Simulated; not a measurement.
Reactions of CH3F2In (`[CH3][In]([F])[F]`).

Calculated with an electronic-structure code (gas phase, PBE0-D4/def2-TZVP geometries, no zero-point term in ΔE). CBS: MP2 limit from def2 TZ/QZ plus the TZ coupled-cluster correction, frozen cores. This one scheme is used for every species, atoms too. DFT in def2-TZVPP. No spin–orbit coupling; open shells (•) take unrestricted orbitals. Spin–orbit coupling would lower the free atoms: a little for C, F; strongly for In. def2 core potentials past Kr. For Br, In, Se, Te outer-core shells are correlated without core-valence functions, so the limit isn't a true one: a few kJ/mol of doubt a bond, and 10 to 20 or more in all where bonds break to atoms. Scalar relativity is left out up to krypton. Each species was taken in one conformer, which may not be the lowest. Close contacts that the SMILES don't draw, and that count in the energies: F···In 2.52 Å in `[F][In]([F])[O]CC(F)(F)F`.

```csv
reaction,CCSD/CBS(def2) (kJ/mol),HF/CBS(def2) (kJ/mol),revPBE-D4 (kJ/mol)
`[CH3][In]([F])[F]` + NH₃ → `[NH2][In]([F])[F]` + CH₄,-9,-14,-8
`[CH3][In]([F])[F]` + HBr → `[F][In]([F])[Br]` + CH₄,-122,-148,-116
`[CH3][In]([F])[F]` + silanol → `[CH3][In]([F])[O][SiH3]` + H–F,9,23,23
`[CH3][In]([F])[F]` + H₂Se → `[CH3][In]([F])[SeH]` + H–F,-56,-42,-47
`[CH3][In]([F])[F]` → `[CH2]` (triplet) + `[F][InH][F]`,462,316,461
`[CH3][In]([F])[F]` + tert-butylamine → `CC(C)(C)[NH][In]([F])[F]` + CH₄,-17,-3,-16
`[CH3][In]([F])[F]` → `F[CH](F)[InH2]`,334,314,306
`[CH3][In]([F])[F]` + `OCC(F)(F)F` → `[F][In]([F])[O]CC(F)(F)F` + CH₄,-24,-26,-19
`[CH3][In]([F])[F]` + `OB(O)[TeH]` → `[CH3][In]([F])[TeH]` + `OB(O)F`,-180,-198,-155
`[CH3][In]([F])[F]` → C• + 2 F• + 3 H• + In•,2338,1698,2327
```

(1) Give the CCSD(T)/CBS values in the same order. (Best estimate.)

Largest T1 diagnostic: 0.017, for `[F][InH][F]`.

Results:

(1) Computed: -10, -120, 8, -57, 474, -21, 336, -27, -175, 2378 kJ/mol.

Wall-clock times of runs on species here (2 to 18 atoms): revPBE-D4/def2-TZVPP single point (21 runs), 0.15 to 6 s each on 2 to 4 threads, plus one NVIDIA H100 GPU for 2 of the runs; PBE0-D4/def2-TZVP vibrational analysis (20 runs), 1.2 s to 5.1 min each on 2 to 4 threads, plus one NVIDIA H100 GPU for 2 of the runs. They ran on various AMD EPYC and Arm Neoverse processors (where recorded). Some hosts and some GPUs were shared, and the program was a development build.
